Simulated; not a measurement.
P3+, 12 electrons, occupied as [Ne] 3s2. Calculated with a radial shooting solver on a logarithmic mesh with Libxc functionals: scalar-relativistic Kohn-Sham, exchange-only LDA, spin-unpolarised, spherical densities, finite nucleus; Fermi nuclear charge, rms radius 3.1889 fm.

Radial electron density D(r) = 4 pi r^2 rho(r):

```
   r/bohr * D(r) (the largest magnitude, 17.1, reaches the edge; | marks zero)
  0.01289 |         *
  0.01652 |              *
  0.02117 |                    *
  0.02691 |                            *
  0.03449 |                                     *
   0.0442 |                                              *
  0.05664 |                                                    *
  0.07258 |                                                      *
  0.09226 |                                                  *
   0.1182 |                                           *
   0.1515 |                                   *
   0.1942 |                                  *
   0.2468 |                                        *
   0.3163 |                                                *
   0.4053 |                                                 *
   0.5194 |                                        *
   0.6603 |                        *
   0.8461 |           *
    1.084 |     *
    1.389 |    *
    1.766 |   *
    2.263 | *
      2.9 |*
    3.717 *
    4.725 *
```

D(r) has 2 maxima, at r = 0.0697, 0.371 bohr, and minima at 0.179 bohr, inside which lie 2.19 electrons.

The calculation behind this took 1.8 s on one thread (processor not recorded).
